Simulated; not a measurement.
Pd2+, 44 electrons, occupied as [Ar] 3d10 4s2 4p5.5 4d8 5d0.5 (fractional occupations, a model configuration).

Method: scalar-relativistic Kohn-Sham, exchange-only PBE, spin-polarised, spherical densities, point nucleus; open shells are filled with parallel spins first (spin-orbit coupling, left out, can overturn this in heavy ions); computed with a radial shooting solver on a logarithmic mesh with Libxc functionals.

Energy parts (eV):
part                   energy
total             -137179.038
kinetic            142352.764
electron-nucleus  -330292.961
Hartree             54585.005
exchange            -3823.846

Orbitals (lengths in bohr, moments of r in powers of bohr; <r^-3> diverges for s and p1/2; r(90%) holds 90 % of the orbital's charge):
| orbital | occ. | eigenvalue (eV) | r(90%) | <r^-3> | <r> |
|---|---|---|---|---|---|
| 1s up | 1 | -24198.48 | 0.0571 | - | 0.03185 |
| 1s down | 1 | -24198.37 | 0.0571 | - | 0.03185 |
| 2s up | 1 | -3559.023 | 0.214 | - | 0.1383 |
| 2s down | 1 | -3558.563 | 0.214 | - | 0.1383 |
| 2p up | 3 | -3194.098 | 0.196 | 3505 | 0.1206 |
| 2p down | 3 | -3193.693 | 0.196 | 3505 | 0.1206 |
| 3s up | 1 | -666.1681 | 0.559 | - | 0.3794 |
| 3s down | 1 | -665.8414 | 0.559 | - | 0.3793 |
| 3p up | 3 | -546.2674 | 0.570 | 618.4 | 0.3788 |
| 3p down | 3 | -545.8941 | 0.570 | 618.2 | 0.3787 |
| 3d up | 5 | -355.8401 | 0.567 | 84.17 | 0.3577 |
| 3d down | 5 | -355.3323 | 0.567 | 84.17 | 0.3575 |
| 4s up | 1 | -115.4432 | 1.36 | - | 0.9389 |
| 4s down | 1 | -113.0495 | 1.36 | - | 0.9383 |
| 4p up | 3 | -80.8727 | 1.51 | 102.0 | 1.026 |
| 4p down | 2.5 | -78.4586 | 1.52 | 102.3 | 1.027 |
| 4d up | 5 | -31.4163 | 2.09 | 8.645 | 1.333 |
| 4d down | 3 | -29.2134 | 2.13 | 8.485 | 1.351 |
| 5s up | 0 | -22.4660 | 3.68 | - | 2.536 |
| 5s down | 0 | -21.3324 | 3.69 | - | 2.553 |
| 5p up | 0 | -15.9875 | 4.47 | 10.04 | 3.060 |
| 5p down | 0 | -14.9347 | 4.43 | 9.986 | 3.052 |
| 5d up | 0.5 | -8.5811 | 6.83 | 0.6704 | 4.664 |
| 4f up | 0 | -5.2601 | 9.09 | 0.01560 | 6.131 |

The highest occupied level is 5d up at -8.581 eV. The configuration is held as typed, so some empty levels lie below it. Spin moment in Bohr magnetons: 3.

Time and hardware: the run behind this took 0.31 s of wall time on one thread of Arm Neoverse N1. The host was shared with other jobs.
